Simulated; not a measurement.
The structure below was handed to an optimiser as a first guess. Ga(Me)(NH2) (intended: SMILES [CH3][Ga][NH2]), torsions set: C2-Ga1-N6-H7 = 180 deg, N6-Ga1-C2-H3 = 180 deg.

```xyz
8

Ga     0.3536     0.3111     1.0778
C     -0.3810     1.2631    -0.7308
H     -0.3584     2.3456    -0.6147
H     -1.4064     0.9219    -0.8579
H      0.2193     0.9739    -1.5909
N      0.3337    -1.5816     0.9245
H      0.6563    -2.1425     1.7109
H      0.5829    -2.0915     0.0811
```
Charge 0, spin multiplicity 2.

The numbers are results of PBE/def2-TZVP, unrestricted as run, not measurements.

After 36 energy evaluations the energy has fallen by 3.24 kcal/mol and the intended bonds are there. The end point (C1): minimum. The set torsions now read 177, -137°.

Final geometry:
```xyz
8

Ga    -0.0997     0.2188     1.0411
C     -0.4268     1.2138    -0.6840
H     -0.0225     2.2315    -0.6225
H     -1.5087     1.2719    -0.8643
H      0.0566     0.6665    -1.5062
N      0.4832    -1.5344     0.9032
H      0.7271    -2.1102     1.7027
H      0.7908    -1.9580     0.0300
```

At the end point <S²> = 0.75. Bonds are judged by distance (1.2 times the sum of covalent radii, 1.32 for bridging hydrogen, 1.5 where pieces are held stiffly; atoms across a flat four-ring of two O, N, S or halogen bridges, and doubly bridged s-block atoms, are not joined).
